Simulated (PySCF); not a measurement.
Several orderings of computed values.

Each SMILES stands for a single optimised conformer of the isolated species, non-relativistic unless stated; the electronic structure was computed with PySCF and density fitting.

The conformers computed, where there is a choice (atom-mapped SMILES and torsion angles):
- `[CH3:1][C:2]([CH3:3])([CH3:4])[Si@@H:5]([NH2:6])[OH:7]`: C1–C2–Si5–N6 -61°, H–N6–Si5–C2 -55°, H–N6–Si5–C2 171°, H–O7–Si5–C2 -63°
- `[CH2:1]=[CH:2][CH2:3][C@@H:4]1[CH:5]=[N:6]1`: C1–C2–C3–C4 118°, C2–C3–C4–C5 -93°
- `[CH2:1]=[C:2]([CH3:3])/[C:4]([F:5])=[CH:6]/[CH3:7]`: C1–C2–C4–F5 0°
- `[CH2:1]=[CH:2][CH2:3][CH2:4][C:5]#[N:6]`: C1–C2–C3–C4 -117°, C2–C3–C4–C5 -63°
- `[H]/[N:6]=[C:4](/[CH2:3][C:2]#[CH:1])[CH3:5]`: C2–C3–C4–C5 -59°
- `[CH3:1][O:2][CH2:3][n+:4]1[cH:5][cH:6][o:7][cH:8]1`: C1–O2–C3–N4 -88°, O2–C3–N4–C5 162°
- `[CH2:1]=[C:2]1[CH:3]=[C:4]1[CH2:5][NH2:6]`: C3–C4–C5–N6 0°, H–N6–C5–C4 -59°, H–N6–C5–C4 59°
- `[CH3:1][CH2:2][O:3][Si@H:4]([NH2:5])[CH2:6][CH3:7]`: C1–C2–O3–Si4 134°, C2–O3–Si4–N5 62°, O3–Si4–C6–C7 -61°, H–N5–Si4–O3 -177°, H–N5–Si4–O3 47°
- `[CH:1]#[C:2]/[CH:3]=[N:4]\[CH2:5][CH3:6]`: C3–N4–C5–C6 123°
- `[CH3:1][O:2][c:3]1[cH:4][c+:5]1[O:6][CH3:7]`: C1–O2–C3–C4 -2°, C4–C5–O6–C7 1°
- `[N:1]#[C:2][CH2:3][CH:4]1[CH2:5][CH2:6]1`: C2–C3–C4–C5 85°

Problem. Rank by HOMO energy, lowest first (PBE0/def2-SVPD at GFN2-xTB geometries).
A. `C=CC[C@@H]1C=N1`
B. `C=C(C)/C(F)=C/C`
C. `C=CCCC#N`
D. `CC(C)(C)[Si@@H](N)O`

Solution. C (-7.94 eV), A (-7.54 eV), D (-7.32 eV), B (-6.63 eV).

Problem. Rank by electronic spatial extent ⟨r²⟩ about the centre of nuclear charge, highest first (PBE0/def2-SVPD at GFN2-xTB geometries).
A. `C=C(C)/C(F)=C/C`
B. `CC(C)(C)[Si@@H](N)O`
C. `C=C1C=C1CN`
D. `COC[n+]1ccoc1`
E. `[H]/N=C(\C)CC#C`

Solution. B (1024 bohr²), D (986 bohr²), A (895 bohr²), C (704 bohr²), E (632 bohr²).

Problem. Rank by lowest triplet excitation (Tamm–Dancoff), highest first (TDA PBE0/def2-SVPD at GFN2-xTB geometries).
A. `C=C(C)/C(F)=C/C`
B. `C=C1C(=C1)CN`
C. `CC(C)(C)[Si@@H](N)O`
D. `N(=C(/C)CC#C)/[H]`
E. `C=CC[C@@H]1C=N1`

Solution. C (6.27 eV), D (4.52 eV), E (4.15 eV), B (3.45 eV), A (3.21 eV).

Problem. Rank by dipole moment, highest first (PBE0/def2-SVPD at GFN2-xTB geometries).
A. `CC(C)(C)[Si@@H](N)O`
B. `C(=C)CCC#N`
C. `C=CC[C@@H]1C=N1`
D. `CCO[Si@H](N)CC`

Solution. B (3.95 D), C (1.99 D), A (1.57 D), D (1.20 D).

Problem. By how much do the two ends of that ranking differ?

Solution. By 2.75 D, between `C=CCCC#N` and `CCO[Si@H](N)CC`.

Problem. Rank by smallest rotational constant, lowest first (GFN2-xTB).
A. `N#CCC1CC1`
B. `COc1c[c+]1OC`
C. `C#C/C=N\CC`
D. `C/C=C(/C)C#N`
E. `[H]/N=C(\C)CC#C`

Solution. B (1.140 GHz), C (1.798 GHz), A (1.865 GHz), D (1.960 GHz), E (2.035 GHz).

Problem. Give the two extremes of that set in cm⁻¹.

Solution. `COc1c[c+]1OC`: 0.0380 cm⁻¹; `[H]/N=C(\C)CC#C`: 0.0679 cm⁻¹.

Problem. Rank by HOMO–LUMO gap, highest first (PBE0/def2-SVPD at GFN2-xTB geometries).
A. `N(=C/C#C)/CC`
B. `C=CCCC#N`
C. `C=CC[C@@H]1C=N1`
D. `c1coc[n+]1COC`

Solution. B (7.81 eV), C (6.83 eV), D (6.72 eV), A (6.11 eV).

Cost: 12 timed runs behind this (inputs of 13 to 20 atoms) took 18 to 93 s of wall time each (median 26 s), on one thread of various Arm Neoverse and Intel Xeon processors (where recorded). Some hosts were shared with other jobs, which can slow a run.
